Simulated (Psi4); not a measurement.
Here is a job for Psi4.
```
memory 2 GB

molecule mol {
0 3
B    -0.000000   -0.000000   -1.299651
Cl    0.000000    0.000000    0.382250
}

set {
  basis def2-svp
  reference uks
  scf_type pk
  puream true
  d_convergence 1e-8
  dft_radial_points 99
  dft_spherical_points 590
}

energy('revpbe')
print_variables()
```

Task: What does this run give for the <S^2>, number of basis functions, total energy?

Result: 
| Item | Value |
|---|---|
| <S^2> | 2.006 |
| number of basis functions | 32 |
| total energy | -484.6461 Eh |

These values belong to the state on which the SCF converged, which isn't shown to be the lowest.
